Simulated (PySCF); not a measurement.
PySCF job for B(OH)(OMe)(SiH3) (CH7BO2Si), SMILES COB(O)[SiH3], CAM-B3LYP/def2-TZVP. Geometry optimised at B3LYP-D3(BJ)/def2-SVP. The structure was generated by enumeration, and PubChem lists no compound with its InChIKey, so it may never have been made. Other conformers were not sampled.

```python
import numpy as np
from pyscf import gto, scf, dft, lo
from pyscf.data import radii
from pyscf.prop.polarizability import rks as pol

mol = gto.M(
    atom='''
    B     0.64395210   -0.03389134   -0.00000000
    O     1.96886706    0.28614535   -0.00000000
    H     2.13417305    1.23515404    0.00000000
    O     0.36805567   -1.35986298    0.00000000
    C    -0.91533573   -1.93387321    0.00000000
    H    -1.03684983   -2.56821890   -0.89296594
    H    -1.03684984   -2.56821890    0.89296593
    H    -1.72200101   -1.17934785   -0.00000000
    Si   -0.80197747    1.42588451    0.00000000
    H    -1.68916765    1.35149432    1.20253995
    H    -1.68916765    1.35149432   -1.20253995
    H    -0.15558047    2.77769683    0.00000000
    ''',
    basis='def2-TZVP',
    charge=0,
    spin=0,
    symmetry=True,
    max_memory=1600,
    verbose=4,
)
mf = dft.RKS(mol, xc='cam-b3lyp').density_fit(auxbasis='def2-universal-jkfit')
mf.grids.level = 3
mf.conv_tol = 1e-10
mf.max_cycle = 100
mf.kernel()
mf.analyze()

# [left out here: the lines that compute and print the populations, bond orders and multipoles]
```

Log of the run:

```
[...]
MO #151 (A" #50), energy= 2.99614819435968 occ= 0
MO #152 (A' #102), energy= 3.00171246770573 occ= 0
MO #153 (A" #51), energy= 3.08294688419803 occ= 0
MO #154 (A" #52), energy= 3.11921177155507 occ= 0
MO #155 (A' #103), energy= 3.15220492753663 occ= 0
MO #156 (A' #104), energy= 3.27038245386759 occ= 0
MO #157 (A' #105), energy= 3.32844332324309 occ= 0
MO #158 (A' #106), energy= 3.36243624605596 occ= 0
MO #159 (A" #53), energy= 3.36410091829328 occ= 0
MO #160 (A" #54), energy= 3.48824292114483 occ= 0
MO #161 (A' #107), energy= 3.56327019057254 occ= 0
MO #162 (A' #108), energy= 3.59794929642895 occ= 0
MO #163 (A" #55), energy= 3.63764660808393 occ= 0
MO #164 (A' #109), energy= 3.67799836915201 occ= 0
MO #165 (A' #110), energy= 3.79652490716514 occ= 0
MO #166 (A' #111), energy= 3.86021338034836 occ= 0
MO #167 (A' #112), energy= 4.10386604981296 occ= 0
MO #168 (A" #56), energy= 4.23913840486589 occ= 0
MO #169 (A' #113), energy= 4.34088586045958 occ= 0
MO #170 (A' #114), energy= 4.42522011102782 occ= 0
MO #171 (A' #115), energy= 4.65200743744332 occ= 0
MO #172 (A" #57), energy= 5.26009926778451 occ= 0
MO #173 (A" #58), energy= 5.35716489113551 occ= 0
MO #174 (A' #116), energy= 5.36249811773529 occ= 0
MO #175 (A' #117), energy= 5.41090142132353 occ= 0
MO #176 (A" #59), energy= 5.5188472321611 occ= 0
MO #177 (A" #60), energy= 5.55606360647502 occ= 0
MO #178 (A' #118), energy= 5.68735914872331 occ= 0
MO #179 (A' #119), energy= 5.75191161027337 occ= 0
MO #180 (A" #61), energy= 5.76523694451666 occ= 0
MO #181 (A' #120), energy= 5.85270730104145 occ= 0
MO #182 (A" #62), energy= 5.95998255317753 occ= 0
MO #183 (A' #121), energy= 6.18769989277723 occ= 0
MO #184 (A" #63), energy= 6.22103720809664 occ= 0
MO #185 (A' #122), energy= 6.24217028901398 occ= 0
MO #186 (A' #123), energy= 6.27911044988442 occ= 0
MO #187 (A' #124), energy= 6.3891172360875 occ= 0
MO #188 (A" #64), energy= 6.49426588006107 occ= 0
MO #189 (A' #125), energy= 6.52520972147627 occ= 0
MO #190 (A" #65), energy= 6.65160363765417 occ= 0
MO #191 (A" #66), energy= 6.76137388756686 occ= 0
MO #192 (A' #126), energy= 6.77127344123804 occ= 0
MO #193 (A' #127), energy= 6.78647741700849 occ= 0
MO #194 (A' #128), energy= 6.94606484645506 occ= 0
MO #195 (A" #67), energy= 6.95171358712819 occ= 0
MO #196 (A' #129), energy= 7.10771759266409 occ= 0
MO #197 (A' #130), energy= 7.26388425097949 occ= 0
MO #198 (A' #131), energy= 7.34922248019696 occ= 0
MO #199 (A' #132), energy= 11.0332234123425 occ= 0
MO #200 (A' #133), energy= 15.2136778746656 occ= 0
MO #201 (A' #134), energy= 22.377443524006 occ= 0
MO #202 (A' #135), energy= 43.5463195959903 occ= 0
MO #203 (A' #136), energy= 43.8893974117168 occ= 0
 ** Mulliken pop on meta-lowdin orthogonal AOs  **
 ** Mulliken pop  **
pop of  0 B 1s            1.99965
pop of  0 B 2s            0.77463
pop of  0 B 3s            0.00617
pop of  0 B 4s            0.00033
pop of  0 B 5s            0.00075
pop of  0 B 2px           0.71796
pop of  0 B 2py           0.71908
pop of  0 B 2pz           0.45205
pop of  0 B 3px           0.01216
pop of  0 B 3py           0.01171
pop of  0 B 3pz           0.00280
pop of  0 B 4px           0.00282
pop of  0 B 4py           0.00268
pop of  0 B 4pz           0.00038
pop of  0 B 3dxy          0.00474
pop of  0 B 3dyz          0.00431
pop of  0 B 3dz^2         0.00170
pop of  0 B 3dxz          0.00335
pop of  0 B 3dx2-y2       0.00250
pop of  0 B 4dxy          0.00090
pop of  0 B 4dyz          0.00053
pop of  0 B 4dz^2         0.00025
pop of  0 B 4dxz          0.00025
pop of  0 B 4dx2-y2       0.00110
pop of  0 B 4f-3          0.00046
pop of  0 B 4f-2          0.00011
pop of  0 B 4f-1          0.00082
pop of  0 B 4f+0          0.00053
pop of  0 B 4f+1          0.00084
pop of  0 B 4f+2          0.00003
pop of  0 B 4f+3          0.00056
pop of  1 O 1s            1.99995
pop of  1 O 2s            1.56089
pop of  1 O 3s            0.00319
pop of  1 O 4s            0.00100
pop of  1 O 5s            0.00003
pop of  1 O 2px           1.65683
pop of  1 O 2py           1.48745
pop of  1 O 2pz           1.76813
pop of  1 O 3px           0.00410
pop of  1 O 3py           0.00576
pop of  1 O 3pz           0.00238
pop of  1 O 4px           0.00026
pop of  1 O 4py           0.00030
pop of  1 O 4pz           0.00016
pop of  1 O 3dxy          0.00124
pop of  1 O 3dyz          0.00088
pop of  1 O 3dz^2         0.00308
pop of  1 O 3dxz          0.00145
pop of  1 O 3dx2-y2       0.00483
pop of  1 O 4dxy          0.00012
pop of  1 O 4dyz          0.00007
pop of  1 O 4dz^2         0.00034
pop of  1 O 4dxz          0.00009
pop of  1 O 4dx2-y2       0.00028
pop of  1 O 4f-3          0.00040
pop of  1 O 4f-2          0.00003
pop of  1 O 4f-1          0.00025
pop of  1 O 4f+0          0.00013
pop of  1 O 4f+1          0.00019
pop of  1 O 4f+2          0.00000
pop of  1 O 4f+3          0.00027
pop of  2 H 1s            0.62817
pop of  2 H 2s            0.00660
pop of  2 H 3s            0.00579
pop of  2 H 2px           0.00102
pop of  2 H 2py           0.00086
pop of  2 H 2pz           0.00156
pop of  3 O 1s            1.99995
pop of  3 O 2s            1.52008
pop of  3 O 3s            0.00300
pop of  3 O 4s            0.00080
pop of  3 O 5s            0.00003
pop of  3 O 2px           1.49504
pop of  3 O 2py           1.58760
pop of  3 O 2pz           1.73534
pop of  3 O 3px           0.00509
pop of  3 O 3py           0.00392
pop of  3 O 3pz           0.00301
pop of  3 O 4px           0.00017
pop of  3 O 4py           0.00040
pop of  3 O 4pz           0.00031
pop of  3 O 3dxy          0.00109
pop of  3 O 3dyz          0.00119
pop of  3 O 3dz^2         0.00218
pop of  3 O 3dxz          0.00075
pop of  3 O 3dx2-y2       0.00342
pop of  3 O 4dxy          0.00005
pop of  3 O 4dyz          0.00011
pop of  3 O 4dz^2         0.00024
pop of  3 O 4dxz          0.00007
pop of  3 O 4dx2-y2       0.00028
pop of  3 O 4f-3          0.00044
pop of  3 O 4f-2          0.00007
pop of  3 O 4f-1          0.00022
pop of  3 O 4f+0          0.00014
pop of  3 O 4f+1          0.00014
pop of  3 O 4f+2          0.00002
pop of  3 O 4f+3          0.00029
pop of  4 C 1s            1.99989
pop of  4 C 2s            1.00567
pop of  4 C 3s            0.00304
pop of  4 C 4s            0.00102
pop of  4 C 5s            0.00009
pop of  4 C 2px           0.83166
pop of  4 C 2py           1.07865
pop of  4 C 2pz           1.14927
pop of  4 C 3px           0.00724
pop of  4 C 3py           0.00340
pop of  4 C 3pz           0.00320
pop of  4 C 4px           0.00066
pop of  4 C 4py           0.00047
pop of  4 C 4pz           0.00022
pop of  4 C 3dxy          0.00287
pop of  4 C 3dyz          0.00200
pop of  4 C 3dz^2         0.00191
pop of  4 C 3dxz          0.00194
pop of  4 C 3dx2-y2       0.00181
pop of  4 C 4dxy          0.00017
pop of  4 C 4dyz          0.00017
pop of  4 C 4dz^2         0.00015
pop of  4 C 4dxz          0.00001
pop of  4 C 4dx2-y2       0.00026
pop of  4 C 4f-3          0.00058
pop of  4 C 4f-2          0.00009
pop of  4 C 4f-1          0.00131
pop of  4 C 4f+0          0.00002
pop of  4 C 4f+1          0.00007
pop of  4 C 4f+2          0.00002
pop of  4 C 4f+3          0.00019
pop of  5 H 1s            0.87304
pop of  5 H 2s            0.00447
pop of  5 H 3s            0.00258
pop of  5 H 2px           0.00012
pop of  5 H 2py           0.00034
pop of  5 H 2pz           0.00061
pop of  6 H 1s            0.87304
pop of  6 H 2s            0.00447
pop of  6 H 3s            0.00258
pop of  6 H 2px           0.00012
pop of  6 H 2py           0.00034
pop of  6 H 2pz           0.00061
pop of  7 H 1s            0.89470
pop of  7 H 2s            0.00400
pop of  7 H 3s            0.00222
pop of  7 H 2px           0.00069
pop of  7 H 2py           0.00040
pop of  7 H 2pz           0.00007
pop of  8 Si 1s           1.99999
pop of  8 Si 2s           1.99962
pop of  8 Si 3s           1.09284
pop of  8 Si 4s           0.00259
pop of  8 Si 5s           0.00021
pop of  8 Si 2px          1.99983
pop of  8 Si 2py          1.99983
pop of  8 Si 2pz          1.99983
pop of  8 Si 3px          0.87592
pop of  8 Si 3py          0.86789
pop of  8 Si 3pz          0.83467
pop of  8 Si 4px          0.00619
pop of  8 Si 4py          0.00549
pop of  8 Si 4pz          0.00716
pop of  8 Si 5px          0.00085
pop of  8 Si 5py          0.00105
pop of  8 Si 5pz          0.00051
pop of  8 Si 6px          0.00007
pop of  8 Si 6py          0.00007
pop of  8 Si 6pz          0.00006
pop of  8 Si 3dxy         0.00759
pop of  8 Si 3dyz         0.00069
pop of  8 Si 3dz^2        0.00650
pop of  8 Si 3dxz         0.00791
pop of  8 Si 3dx2-y2      0.00210
pop of  8 Si 4dxy         0.00141
pop of  8 Si 4dyz         0.00014
pop of  8 Si 4dz^2        0.00120
pop of  8 Si 4dxz         0.00242
pop of  8 Si 4dx2-y2      0.00193
pop of  8 Si 4f-3         0.00024
pop of  8 Si 4f-2         0.00006
pop of  8 Si 4f-1         0.00004
pop of  8 Si 4f+0         0.00004
pop of  8 Si 4f+1         0.00114
pop of  8 Si 4f+2         0.00014
pop of  8 Si 4f+3         0.00063
pop of  9 H 1s            1.08000
pop of  9 H 2s            0.00213
pop of  9 H 3s            0.00045
pop of  9 H 2px           0.00129
pop of  9 H 2py           0.00002
pop of  9 H 2pz           0.00229
pop of  10 H 1s           1.08000
pop of  10 H 2s           0.00213
pop of  10 H 3s           0.00045
pop of  10 H 2px          0.00129
pop of  10 H 2py          0.00002
pop of  10 H 2pz          0.00229
pop of  11 H 1s           1.09072
pop of  11 H 2s           0.00197
pop of  11 H 3s           0.00047
pop of  11 H 2px          0.00055
pop of  11 H 2py          0.00292
pop of  11 H 2pz          0.00002
 [note: PySCF takes these on meta-Lowdin orbitals]
 ** Mulliken atomic charges  **
charge of    0B =      0.27386
charge of    1O =     -0.50408
charge of    2H =      0.35600
charge of    3O =     -0.36545
charge of    4C =     -0.09804
charge of    5H =      0.11883
charge of    6H =      0.11883
charge of    7H =      0.09792
charge of    8Si =      0.27114
charge of    9H =     -0.08619
charge of   10H =     -0.08619
charge of   11H =     -0.09664
Dipole moment(X, Y, Z, Debye): -1.17339,  0.47758, -0.00000
Mulliken charges [ 0.2474 -0.3687  0.3234 -0.2295 -0.1716  0.1297  0.1297  0.1003 -0.0245
 -0.0395 -0.0395 -0.0573] spin [0. 0. 0. 0. 0. 0. 0. 0. 0. 0. 0. 0.]
lowdin charges [-0.9716  0.1937  0.2081  0.3516 -0.3092  0.1147  0.1147  0.1141  0.2705
 -0.0274 -0.0274 -0.0318] spin [0. 0. 0. 0. 0. 0. 0. 0. 0. 0. 0. 0.]
meta_lowdin charges [ 0.2739 -0.5041  0.356  -0.3654 -0.098   0.1188  0.1188  0.0979  0.2711
 -0.0862 -0.0862 -0.0966] spin [0. 0. 0. 0. 0. 0. 0. 0. 0. 0. 0. 0.]
IAO charges [ 0.2925 -0.5407  0.3742 -0.3879 -0.1748  0.1478  0.1478  0.1211  0.3765
 -0.1161 -0.1161 -0.1244] spin [0. 0. 0. 0. 0. 0. 0. 0. 0. 0. 0. 0.]
bond order B1-O2: Mayer 1.331, Wiberg (Lowdin) 2.014
bond order B1-H3: Mayer 0.018, Wiberg (Lowdin) 0.150
bond order O2-H3: Mayer 0.878, Wiberg (Lowdin) 0.945
bond order B1-O4: Mayer 1.282, Wiberg (Lowdin) 1.886
bond order O2-O4: Mayer 0.010, Wiberg (Lowdin) 0.108
bond order B1-C5: Mayer 0.031, Wiberg (Lowdin) 0.263
bond order O4-C5: Mayer 0.906, Wiberg (Lowdin) 1.416
bond order C5-H6: Mayer 0.974, Wiberg (Lowdin) 0.935
bond order C5-H7: Mayer 0.974, Wiberg (Lowdin) 0.935
bond order C5-H8: Mayer 0.967, Wiberg (Lowdin) 0.908
bond order B1-Si9: Mayer 0.944, Wiberg (Lowdin) 1.091
bond order O2-Si9: Mayer -0.009, Wiberg (Lowdin) 0.103
bond order Si9-H10: Mayer 0.956, Wiberg (Lowdin) 0.941
bond order Si9-H11: Mayer 0.956, Wiberg (Lowdin) 0.941
bond order Si9-H12: Mayer 0.960, Wiberg (Lowdin) 0.936
dipole / D [-1.1734  0.4776 -0.    ] traceless quadrupole (Buckingham) / D A [[-2.922  10.7979  0.    ]
 [10.7979  2.8028  0.    ]
 [ 0.      0.      0.1192]]
ESP charges [ 0.5178 -0.6784  0.4326 -0.2456 -0.3012  0.1456  0.1456  0.1135  0.024
 -0.044  -0.044  -0.0659]
Isotropic polarizability 62.2806878795
Polarizability anisotropy 16.6512654956
```

The run converged. Polarizabilities are in bohr³. The anisotropy that PySCF prints uses only the diagonal elements of the tensor; it leaves out the xy element (2.03 bohr³ in this frame), so it lies slightly below the rotationally invariant value.

Cost: around 70 core-seconds (rough).
